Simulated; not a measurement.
The program was given this input:
Input:
```yaml
crystal:
  periodic: [false, false, false]
  atoms:
    - {symbol: C, position_ang: [-0.52440100, 0.29802200, 0.00000000]}
    - {symbol: C, position_ang: [0.98142600, 0.13821800, 0.00000000]}
    - {symbol: Cl, position_ang: [-1.34795400, -1.28958400, 0.00000000]}
    - {symbol: H, position_ang: [-0.86938000, 0.83203500, 0.88524800]}
    - {symbol: H, position_ang: [-0.86938000, 0.83203500, -0.88524800]}
    - {symbol: H, position_ang: [1.31484500, -0.40536400, 0.88539800]}
    - {symbol: H, position_ang: [1.31484500, -0.40536400, -0.88539800]}
basis:
  gaussian:
    orbitals: def2-SV_P_.json
hamiltonian:
  xc: r2scan
total_charge: -1
```
The basis file holds def2-SV(P) in the JSON format of the Basis Set Exchange.

Problem. What does this run give for the total energy, number of basis functions?

Solution. 
| Property | Value |
|---|---|
| total energy | -538.455012 Ha |
| number of basis functions | 54 |

A gas-phase anion may not be bound at this level; its values then depend on the basis.
